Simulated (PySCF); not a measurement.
# Two-component Hartree-Fock for Bk⁵¹⁺ (berkelium, charge +51)

Start: [Kr] 4d10. Calculated with PySCF 2.14 in an uncontracted even-tempered set (16 s from 7.7 bohr⁻², ratio 2.8; 14 p from 10 bohr⁻², ratio 2.8; 9 d from 10 bohr⁻², ratio 2.8; 3 f from 44 bohr⁻², ratio 3): generalised Hartree-Fock with the X2C-1e Hamiltonian and a Gaussian nucleus; one run each with spin-orbit coupling (SO) switched off, then screened by Boettger's factors.

```csv
spinor shell,electrons,"ε, spin-free (eV)","ε, screened SO (eV)",weight of nominal j (screened SO),"rms radius, screened SO (bohr)"
1s1/2,2,-134942.0,-134832.2,1.000,0.0141
2s1/2,2,-27973.7,-27939.3,1.000,0.0571
2p1/2,2,-23330.4,-27055.0,1.000,0.0475
2p3/2,4,-23330.4,-22063.7,1.000,0.0578
3s1/2,2,-9103.3,-9092.4,1.000,0.145
3p1/2,2,-7806.1,-8693.8,1.000,0.137
3d3/2,4,-6750.0,-6888.9,1.000,0.135
3d5/2,6,-6750.0,-6652.0,1.000,0.140
4s1/2,2,-4000.6,-3997.0,1.000,0.299
4p1/2,2,-3529.1,-3815.2,1.000,0.297
4p3/2,4,-3529.1,-3426.5,1.000,0.334
4d3/2,4,-3112.9,-3157.1,1.000,0.316
4d5/2,6,-3112.9,-3081.7,1.000,0.325
```

Question: Where does 3p3/2 lie, and what is the 3p spin-orbit splitting (screened SO)?

Answer: At -7493.4 eV, 1200.4 eV above 3p1/2.

```csv
quantity,spin-free,screened SO
E (hartree),-30232.20312,-30355.49120
M_J,0,0
⟨J²⟩,0.000,0.000
⟨L²⟩,0.000,0.305
⟨S²⟩,0.000,0.305
```

Breit and QED terms are absent; they matter most for the inner s and p1/2 levels.

Densities and radii are taken from the X2C orbitals without a picture-change correction, which distorts them close to the nucleus.

Without spin-orbit coupling the j labels of p, d and f shells carry no meaning; the spin-free column gives the mean over the occupied spinors of each nl shell.
